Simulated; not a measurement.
A structure relaxed at PBE-D4/def2-SVP, charge 0, singlet:

```xyz
17

Sn    0.0493    0.5291   -1.1262
N     1.4502    0.4218    0.9148
C     2.4800    0.8892    1.2093
C     3.7590    1.5056    1.4963
H     4.0590    2.0847    0.5980
H     4.5282    0.7366    1.7057
H     3.6793    2.1929    2.3613
Cl   -1.5575    0.3955   -2.8949
N    -1.5062   -0.9220    0.1048
C    -2.5348   -1.4616   -0.0114
C    -3.8162   -2.1057   -0.2175
H    -4.1713   -1.8486   -1.2367
H    -4.5573   -1.7477    0.5239
H    -3.7182   -3.2061   -0.1363
Cl    1.7861    1.9298   -2.0087
Cl    1.1224   -1.5760   -1.4852
Cl   -1.0519    2.1827    0.2029
```

Give its formula, name or SMILES and point group.

cis-Sn(NCMe)2Cl4 (C₄H₆Cl₄N₂Sn). Point group Cs (tolerance 0.1 Å).

Summarise the bond lengths by kind (pairs closer than 1.2 times the sum of covalent radii, bridged metal pairs left out).

4 × Cl–Sn 2.39 to 2.40 Å; 2 × N–Sn 2.46 to 2.48 Å; 2 × C–C 1.45 Å; 2 × C–N 1.17 Å; 6 × C–H 1.11 Å.

In the def2 sets Sn takes a core potential; there is no spin–orbit coupling.

Time and hardware: the PBE-D4/def2-SVP relaxation behind this (17 atoms in its input) took 65 s (wall time) on one NVIDIA H100 GPU, with 2 threads of AMD EPYC 7R13. The host and GPU were shared, and the program was a development build.
